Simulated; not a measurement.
Isoelectronic series with 71 electrons, each ion in its NIST ground configuration. Method: Dirac Kohn-Sham, BLYP, spin-unpolarised, spherical densities, finite nucleus; open shells fill j = l - 1/2 first; Fermi nuclear charge, rms radius of each element as measured or else 0.836 A^(1/3) + 0.57 fm; computed with a radial shooting solver on a logarithmic mesh with Libxc functionals. Total energies (hartree) and mean radii <r> (bohr) (* marks an orbital that is empty in some or all of the ions):

ion        configuration  E (hartree)  6p1/2*  5d5/2*   5d3/2  6s1/2*
Hf+    [Xe] 4f14 5d1 6s2  -15096.3167   3.872   2.212   2.138   3.120
Ta2+       [Xe] 4f14 5d3  -15623.7282   3.466   2.038   1.976   2.904
W3+        [Xe] 4f14 5d3  -16162.5126   3.026   1.793   1.746   2.620
Re4+       [Xe] 4f14 5d3  -16712.6342   2.716   1.627   1.587   2.402
Os5+       [Xe] 4f14 5d3  -17274.1298   2.483   1.502   1.468   2.229
Ir6+       [Xe] 4f14 5d3  -17847.1787   2.297   1.403   1.372   2.085
Pt7+       [Xe] 4f14 5d3  -18431.8011   2.144   1.321   1.293   1.964
Au8+       [Xe] 4f14 5d3  -19028.1582   2.015   1.251   1.225   1.859
Hg9+       [Xe] 4f14 5d3  -19636.3302   1.903   1.190   1.166   1.767
Tl10+      [Xe] 4f14 5d3  -20256.4897   1.806   1.137   1.114   1.685
Pb11+      [Xe] 4f14 5d3  -20888.7248   1.720   1.090   1.067   1.612
Bi12+      [Xe] 4f14 5d3  -21533.2060   1.644   1.047   1.025   1.546
Po13+      [Xe] 4f14 5d3  -22190.0274   1.574   1.008  0.9873   1.486
At14+      [Xe] 4f14 5d3  -22859.5290   1.511  0.9725  0.9525   1.431
Rn15+      [Xe] 4f14 5d3  -23541.3100   1.454  0.9400  0.9205   1.381

5d5/2 drops below 6s1/2 between Ta2+ and W3+. 5d3/2 drops below 6s1/2 between Hf+ and Ta2+.

Cost: 15 timed runs behind this took 0.14 to 0.18 s of wall time each (median 0.15 s), on one thread (processor not recorded).
